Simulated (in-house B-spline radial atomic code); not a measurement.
The meitnerium ion Mt⁷⁺: [Rn] 5f14 6d2

Method: Dirac-Kohn-Sham BHandHLYP, spherical fractional occupations, exact exchange averaged over the configuration, Fermi nucleus of rms radius 6.01962 fm. Calculated with a B-spline radial code for spherical atoms.

Effective charges: Z_r = [3n² - l(l+1)]/(2<r>) from the radius, Z_e = n√(-2ε) from the energy, and Slater's rules. Values are occupation-weighted means over j. An effective charge above Z reflects the relativistic contraction of the inner shells.

```tsv
shell	electrons	ε (eV)	<r> (bohr)	Z_r	Z_e	Slater
1s	2	-178390	0.01034	145.02	114.51	108.70
2s	2	-35948	0.04244	141.36	102.80	104.85
2p	6	-28747	0.04178	119.68	91.93	104.85
3s	2	-9670.5	0.112	120.49	79.98	97.75
3p	6	-7696.3	0.1191	104.95	71.35	97.75
3d	10	-5967.3	0.112	93.73	62.83	87.85
4s	2	-2805.9	0.2407	99.71	57.44	81.25
4p	6	-2151.1	0.2642	87.04	50.30	81.25
4d	10	-1515.2	0.2768	75.86	42.21	69.85
4f	14	-981.22	0.2642	68.13	33.97	58.45
5s	2	-781.27	0.4808	77.99	37.89	51.35
5p	6	-561.07	0.5456	66.90	32.11	51.35
5d	10	-336.39	0.6272	55.01	24.86	37.85
6s	2	-209.72	0.9961	54.21	23.56	19.35
6p	6	-147.73	1.196	44.30	19.77	19.35
5f	14	-146.76	0.768	41.02	16.42	26.45
6d	2	-89.756	1.564	32.60	15.41	8.65
```

The least bound orbital is 6d5/2 at -88.38 eV, and it is also the most diffuse (<r> = 1.59 bohr).

Spin-orbit splittings of the orbital energies (j = l + 1/2 above j = l - 1/2 when positive): 2p 9300 eV, 3p 2242 eV, 3d 395.3 eV, 4p 634.7 eV, 4d 105.8 eV, 4f 30.56 eV, 5p 176.6 eV, 5d 25.72 eV, 6p 37.31 eV, 5f 5.069 eV, 6d 3.448 eV.

For the 1s electron the small component carries 19.2 % of the norm, the zero-frequency Breit interaction raises the level by 947.9 eV, self-energy by 734.4 eV, and vacuum polarisation lowers it by 244.2 eV.

The calculation behind this took 5.2 s (wall time) on one thread (processor not recorded).
